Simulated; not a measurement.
Reactions of C₂H₇BClNSi, SMILES `BN(C=C)[SiH2]Cl`.

Isolated molecules relaxed with PBE0-D4/def2-TZVP; ΔE leaves out vibrations. CBS: MP2 limit from def2 TZ/QZ plus the TZ coupled-cluster correction, frozen cores. This one scheme is used for every species. For Ga outer-core shells are correlated without core-valence functions, which leaves a few kJ/mol of doubt a bond. Scalar relativity is left out up to krypton. One conformer a species, not always the lowest.

```tsv
reaction	MP2/CBS(def2) (kJ/mol)
`BN(C=C)[SiH2]Cl` + `N[CH2][GaH2]` → `C=CN[CH2][GaH2]` + `BN[SiH2]Cl`	-66
`BN(C=C)[SiH2]Cl` + `F[Si](F)(S)Cl` → `F[Si](F)(Cl)S[SiH2]Cl` + `BNC=C`	-24
`BN(C=C)[SiH2]Cl` + `F[SiH2]N[SiH3]` → `BN([SiH3])[SiH2]F` + `C=CN[SiH2]Cl`	10
`BN(C=C)[SiH2]Cl` + `[NH2][AlH][OH]` → `B[O][AlH][NH2]` + `C=CN[SiH2]Cl`	-10
`BN(C=C)[SiH2]Cl` + `CCN` → `BNCC` + `C=CN[SiH2]Cl`	-28
`BN(C=C)[SiH2]Cl` + `C[SiH2]N` → `N[SiH2]C[SiH2]Cl` + `BNC=C`	31
`BN(C=C)[SiH2]Cl` + SiH₄ → `BN(C=C)[SiH2][SiH3]` + HCl	115
`BN(C=C)[SiH2]Cl` + `CNCN` → `BN(C)CN` + `C=CN[SiH2]Cl`	-29
`BN(C=C)[SiH2]Cl` + `OCO` → `OC(O)[SiH2]Cl` + `BNC=C`	74
```

Q: Give the CCSD(T)/CBS values in the same order. (An estimate is asked.)

A: Computed: -60, -22, 10, -13, -29, 29, 106, -28, 69 kJ/mol.

Largest T1 diagnostic: 0.015, for `C=CN[CH2][GaH2]`.

Wall times of runs on species here: PBE0-D4/def2-TZVP vibrational analysis (17 runs), 1.5 s to 3.5 min each. They ran on 2 to 4 threads of various AMD EPYC, Arm Neoverse and Intel Xeon processors (where recorded), plus one NVIDIA H100 GPU for 2 of the runs. Some shared hosts and GPUs; development build.
